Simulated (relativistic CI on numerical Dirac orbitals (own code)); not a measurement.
Method of calculation: Dirac-Coulomb-Breit CI, KLI orbitals optimised for each configuration, model QED (radiative potential, 1s self-energy scaled to tabulated hydrogen-like ionisation energies), unscaled Slater integrals (own radial code, finite nucleus).

The strongest absorption lines from the ground level of an ion, among the configurations computed and to levels below about 4210 eV (vacuum wavelength in nm, gf): 0.32724 (0.5), 0.32740 (0.47), 0.91807 (1.6), 0.92039 (0.39), 0.96156 (0.38), 2.0289 (0.4), 2.0548 (1.1), 2.0814 (0.65).

**Question.** Which ion is it?
A. Bk⁷⁸⁺
B. At⁶⁶⁺
C. Pa⁷²⁺
D. Lr⁸⁴⁺

**Answer.** C. Pa⁷²⁺ has 19 electrons and the ground level 3s2 3p6 3d 2D_3/2; the strongest line goes to 3s2 3p5 3d2 2D°_3/2. The pattern of lines fixes the number of electrons, and along that sequence the line energies rise steadily with the charge (about as its square where n changes within one kind of shell, about linearly where n is kept but much faster in heavy ions where fine structure, which grows about as Z⁴, sets the gap, and irregularly where shells cross), which fixes Z. Configurations outside the model, such as inner-shell arrays, can give stronger lines. At this charge energies of transitions that change n are usually good to better than 1 %, and those within a shell (Δn = 0) to a few per cent.

LS names give the leading component of a level, which can be under half, so a name can repeat, a term be missing and a line seem to break the LS rules.

The run behind this took 0.36 s of wall time on one thread of Intel Xeon 6975P-C (Granite Rapids). The host was shared, so the time is rough.
